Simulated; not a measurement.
C₂H₅BCl₂, SMILES `CCB(Cl)Cl`, relaxed with RKS PBE-D4/def2-SVP in the Gaussian-basis code of the program from a rough embedded geometry. The force threshold is 0.03 eV/Å; the program also tests the step.

Total charge 0; spin multiplicity 1.

Start:

```xyz
10

C    -0.081    1.191   -0.337
C    -0.582   -0.207   -0.100
B     0.583   -1.192    0.429
Cl    1.958   -1.631   -0.649
Cl    0.375   -2.067    2.038
H     0.760    1.216   -1.030
H     0.326    1.585    0.675
H    -0.891    1.838   -0.619
H    -1.014   -0.560   -1.048
H    -1.435   -0.173    0.640
```

```
         step  energy (eV)  largest force (eV/Å)  largest move (Å)
            1  -27855.3786                 2.037             0.000
            2  -27855.5202                 1.351             0.192
            3  -27855.6015                 1.108             0.098
            4  -27855.6573                 0.300             0.161
 5 (rejected)  -27855.5515                 1.063             0.096
            6  -27855.6659                 0.127             0.048
            7  -27855.6724                 0.126             0.100
            8  -27855.6761                 0.176             0.111
            9  -27855.6767                 0.390             0.197
10 (rejected)  -27855.6671                 0.487             0.081
           11  -27855.6855                 0.182             0.040
           12  -27855.6907                 0.036             0.100
           13  -27855.6941                 0.082             0.147
           14  -27855.6952                 0.116             0.082
           15  -27855.6967                 0.081             0.036
           16  -27855.6981                 0.055             0.063
17 (rejected)  -27855.6953                 0.197             0.132
           18  -27855.6989                 0.057             0.065
           19  -27855.6993                 0.063             0.079
           20  -27855.6994                 0.044             0.013
           21  -27855.6997                 0.004             0.015
```

End:

```xyz
10

C    -0.056    1.183   -0.469
C    -0.550   -0.152    0.096
B     0.523   -1.233    0.469
Cl    2.243   -0.998    0.150
Cl    0.032   -2.756    1.221
H     0.538    1.037   -1.393
H     0.599    1.710    0.254
H    -0.899    1.860   -0.713
H    -1.249   -0.652   -0.616
H    -1.182    0.001    1.002
```

It took 35 s on 2 threads of an AMD EPYC 7R13 on a shared host, with 0.18 GiB of host memory at the peak.
